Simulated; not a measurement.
Ideal-gas functions of GeH5NSTe, SMILES `[NH2][GeH]([SH])[TeH]` at 800 K and 1 bar, from a frequency run at PBE0-D4/def2-TZVP.

Molar mass 251.32 g/mol, point group C1 (symmetry number 1), electronic degeneracy 1, moments of inertia 158.702, 582.754, 689.352 u Å². Harmonic wavenumbers (cm⁻¹, unscaled): 36, 91, 141, 173, 187, 235, 277, 407, 526, 563, 657, 681, 724, 752, 918, 1570, 2144, 2155, 2693, 3552, 3653.

Use S(trans) = R[1.5 ln M + 2.5 ln T − 1.1517]; rotational temperatures θ = 24.2544 K / I; S(rot) = R[ln(√π/σ · √(T³/θAθBθC)) + 1.5]; for each mode x = 1.438777 ν̃/T, S = R[x/(eˣ − 1) − ln(1 − e⁻ˣ)] and H = RT x/(eˣ − 1); 1 cm⁻¹ = 0.0119627 kJ/mol; R = 8.31446 J/(mol·K).

Task: By hand: the entropy, in J/(mol·K).

Result: Translation 198.3. Rotation: θ = 0.1528, 0.0416, 0.0352 K, giving 135.5. Vibration, mode by mode: 31.08, 23.37, 19.74, 18.06, 17.41, 15.54, 14.19, 11.09, 9.08, 8.56, 7.39, 7.13, 6.68, 6.41, 5.03, 1.99, 0.87, 0.86, 0.39, 0.10, 0.09, in all 205.1. Electronic 0.0. Sum 538.9 J/(mol·K).

Task: By hand: H − E and G − E in kJ/mol, counted from the electronic energy.

Result: Zero-point energy ½ × 22135 × 0.0119627 = 132.4; thermal vibration 71.0; translation, rotation and pV give 4 RT = 26.6. H − E = 230.0 kJ/mol, and G − E = 230.0 − 800 × 538.9/1000 = -201.1 kJ/mol.

Vibration gives 38 % of the entropy, 74.2 J/(mol·K) of it from the modes under 150 cm⁻¹: soft modes count most, and the harmonic formula is weakest for them. The sum counts one conformer and one mirror image; others add a mixing term.

Wall-clock times of runs on this molecule (9 atoms): PBE0-D4/def2-TZVP relaxation, 80 s; PBE0-D4/def2-TZVP vibrational analysis, 2.1 min. They ran on 4 threads (processor not recorded). The program was a development build.
